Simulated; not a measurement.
## Molecular dynamics of Si$_{16}$H$_{7}$Cl

Input:

```yaml
accuracy: low
crystal:
  lattice:
    - [7.67918, 0.0, 0.0]
    - [3.83959, 6.650365, 0.0]
    - [0.0, 0.0, 17.868765]
  atoms:
    - { symbol: H, position: [0.1666667, 0.1666667, 0.0559636] }
    - { symbol: H, position: [0.6666667, 0.1666667, 0.0559636] }
    - { symbol: H, position: [0.1666667, 0.6666667, 0.0559636] }
    - { symbol: H, position: [0.6666667, 0.6666667, 0.0559636] }
    - { symbol: Si, position: [0.1666667, 0.1666667, 0.1399089] }
    - { symbol: Si, position: [0.6666667, 0.1666667, 0.1399089] }
    - { symbol: Si, position: [0.1666667, 0.6666667, 0.1399089] }
    - { symbol: Si, position: [0.6666667, 0.6666667, 0.1399089] }
    - { symbol: Si, position: [-0.16684757, 0.33354331, 0.18071113] }
    - { symbol: Si, position: [0.333751, 0.33254022, 0.18397582] }
    - { symbol: Si, position: [-0.16547498, 0.83384071, 0.18404138] }
    - { symbol: Si, position: [0.33180462, 0.83369985, 0.18392009] }
    - { symbol: Si, position: [-0.16441773, 0.32801329, 0.31231668] }
    - { symbol: Si, position: [0.34518612, 0.30926377, 0.31584079] }
    - { symbol: Si, position: [-0.18351705, 0.82586953, 0.3183193] }
    - { symbol: Si, position: [0.35640982, 0.82593495, 0.31810359] }
    - { symbol: Si, position: [0.00991085, -0.02108321, 0.32497506] }
    - { symbol: Si, position: [0.50075303, -0.00288486, 0.38117565] }
    - { symbol: Si, position: [0.00983481, 0.48688809, 0.3568393] }
    - { symbol: Si, position: [0.50255061, 0.48723642, 0.35699283] }
    - { symbol: H, position: [0.00020613, 0.48624036, 0.44083734] }
    - { symbol: H, position: [0.51325979, 0.48658775, 0.44104803] }
    - { symbol: Cl, position: [0.55105078, 0.43371903, 0.63476751] }
    - { symbol: H, position: [0.61405876, 0.55693464, 0.61911857] }
basis:
  ecutwfc: 420.0
kpoints:
  mp_grid: { grid: [2, 2, 1] }
hamiltonian:
  xc: pbe
  pseudopotentials: { kind: paw, paw: { folder: soft_1 } }
scf:
  occupations: { method: fermi_dirac, width: 0.05 }
  lower_state_search: "off"
  max_iter: 62
md:
  timestep: 0.75
  n_steps: 110
  ensemble: nvt_langevin
  temperature: 300.0
  initial_velocities: maxwell_boltzmann
  seed: 458276
  friction: 1.0
  constraints: [{ sites: [0, 1, 2, 3, 4, 5, 6, 7] }]
```

Run as:

```bash
$ dft run input.yaml --threads 1 --pin off --max-ram 3072MiB --backend cpu --events-out ev --progress --plain --runs-dir out
```

It starts from a relaxed structure.

Output, in part (step lines):

```
md step     0: t =     0.00 fs  T =   300.0 K  F+E_penalty+E_count = -11360.63105267 eV  E_kin = 0.620448 eV  (11 SCF iters)
md step     1: t =     0.75 fs  T =   244.3 K  F+E_penalty+E_count = -11360.62988103 eV  E_kin = 0.505299 eV  (6 SCF iters)
md step     2: t =     1.50 fs  T =   327.1 K  F+E_penalty+E_count = -11360.62615247 eV  E_kin = 0.676514 eV  (6 SCF iters)
md step     3: t =     2.25 fs  T =   291.4 K  F+E_penalty+E_count = -11360.62054892 eV  E_kin = 0.602660 eV  (6 SCF iters)
md step     4: t =     3.00 fs  T =   285.9 K  F+E_penalty+E_count = -11360.61237586 eV  E_kin = 0.591343 eV  (6 SCF iters)
md step     5: t =     3.75 fs  T =   319.5 K  F+E_penalty+E_count = -11360.61164219 eV  E_kin = 0.660864 eV  (6 SCF iters)
md step     6: t =     4.50 fs  T =   247.8 K  F+E_penalty+E_count = -11360.60428514 eV  E_kin = 0.512525 eV  (6 SCF iters)
md step     7: t =     5.25 fs  T =   333.4 K  F+E_penalty+E_count = -11360.59763755 eV  E_kin = 0.689555 eV  (6 SCF iters)
[... lines left out ...]
md step   110: t =    82.50 fs  T =   334.2 K  F+E_penalty+E_count = -11360.36270744 eV  E_kin = 0.691134 eV  (7 SCF iters)
```

The steps, from the saved trajectory:

| time (fs) | T (K) | potential energy less start (eV) |
| --- | --- | --- |
| 0 | 300 | 0.000 |
| 2.25 | 291 | 0.011 |
| 4.5 | 248 | 0.027 |
| 6.75 | 377 | 0.051 |
| 9 | 390 | 0.068 |
| 11.25 | 336 | 0.111 |
| 13.5 | 357 | 0.167 |
| 15.75 | 388 | 0.144 |
| 18 | 331 | 0.170 |
| 20.25 | 306 | 0.162 |
| 22.5 | 338 | 0.150 |
| 24.75 | 375 | 0.158 |
| 27 | 379 | 0.184 |
| 29.25 | 256 | 0.187 |
| 31.5 | 228 | 0.195 |
| 33.75 | 477 | 0.192 |
| 36 | 300 | 0.226 |
| 38.25 | 300 | 0.348 |
| 40.5 | 315 | 0.331 |
| 42.75 | 235 | 0.310 |
| 45 | 267 | 0.238 |
| 47.25 | 233 | 0.250 |
| 49.5 | 313 | 0.291 |
| 51.75 | 263 | 0.254 |
| 54 | 261 | 0.262 |
| 56.25 | 223 | 0.347 |
| 58.5 | 382 | 0.350 |
| 60.75 | 245 | 0.268 |
| 63 | 195 | 0.255 |
| 65.25 | 304 | 0.274 |
| 67.5 | 261 | 0.294 |
| 69.75 | 263 | 0.315 |
| 72 | 302 | 0.324 |
| 74.25 | 284 | 0.317 |
| 76.5 | 283 | 0.276 |
| 78.75 | 383 | 0.277 |
| 81 | 304 | 0.270 |

The run went to its last step. A run of 0.083 ps of so small a system gives no equilibrium averages. The friction is so strong that the motion is overdamped, so the time scale means little. Limits of this set-up: slab without dipole correction, no dispersion correction for a molecule that may bind weakly, low accuracy level.

Mean squared displacements from the first frame to the last: H 0.01 Å², Si 0.00 Å², Cl 0.00 Å².

Last frame:

```xyz
24
Lattice="7.6792 0.0000 0.0000 3.8396 6.6504 0.0000 0.0000 0.0000 17.8688" Properties=species:S:1:pos:R:3
H 1.920 1.108 1.000
H 5.759 1.108 1.000
H 3.840 4.434 1.000
H 7.679 4.434 1.000
Si 1.920 1.108 2.500
Si 5.759 1.108 2.500
Si 3.840 4.434 2.500
Si 7.679 4.434 2.500
Si -0.009 2.203 3.160
Si 3.878 2.201 3.279
Si 1.941 5.562 3.363
Si 5.715 5.555 3.243
Si -0.010 2.208 5.564
Si 3.828 2.127 5.693
Si 1.791 5.477 5.744
Si 5.965 5.538 5.643
Si 0.011 -0.126 5.813
Si 3.857 -0.044 6.750
Si 2.006 3.229 6.335
Si 5.755 3.300 6.341
H 1.824 3.280 7.850
H 6.019 3.225 7.819
Cl 5.881 2.873 11.302
H 6.894 3.577 10.924
```

Time of the run: 17 min on 1 thread of Arm Neoverse V1 (shared host), peak memory 1 GiB.
